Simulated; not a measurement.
Program: an electronic-structure code. Geometries: PBE0-D4/def2-TZVP. ΔE: electronic, gas phase. CCSD(T)/CBS is the MP2 limit (def2-TZVPP, def2-QZVPP) plus CCSD(T) − MP2 in def2-TZVPP, frozen cores. This one scheme is used for every species. One conformer a species, not always the lowest.

Consider the hydrogenolysis of a C–N bond: `NC(=S)[SiH2]O` + H₂ → `O[SiH2]C=S` + NH₃.

```json
{"level": "HF/def2-QZVPP", "ΔE (kJ/mol)": "-6.1"}
{"level": "MP2/CBS(def2)", "ΔE (kJ/mol)": "12.3"}
```

(1) What does CCSD(T)/CBS give? (An estimate is asked.)

Largest T1 diagnostic among the species: 0.017.

## Answers

(1) The calculation gave: +2.8 kJ/mol. The listed levels differ from it by -8.9, 9.5 kJ/mol.

From PBE to PBE0 (25 % exact exchange), in def2-TZVPP and without D4, ΔE moves by −6.0 kJ/mol. In def2-TZVPP, CCSD(T) changes the Hartree–Fock value by +7.1 kJ/mol (the triples alone add +5.0 kJ/mol) and MP2 changes it by +16.6 kJ/mol. The D4 term adds +8.6 kJ/mol with B3LYP and +4.7 kJ/mol with PBE0; it sums over pairs of atoms, weighted by their polarisabilities, and B3LYP, whose exchange is more repulsive, gets the larger term.

B3LYP here is the variant with VWN-RPA as its local correlation; programs differ in this.

CCSD(T)/CBS has its own doubt, a few kJ/mol and more with outer-core shells, so smaller differences from it don't rank the levels.

Wall times of runs on species here (2 to 10 atoms): PBE0-D4/def2-TZVPP single point (4 runs), 0.05 to 3.6 s each; CCSD(T)/def2-TZVPP single point (4 runs), 0.1 to 85 s each. They ran on 2 to 4 threads of various AMD EPYC, Arm Neoverse and Intel Xeon processors (where recorded). Some hosts were shared with other jobs. The program was a development build.
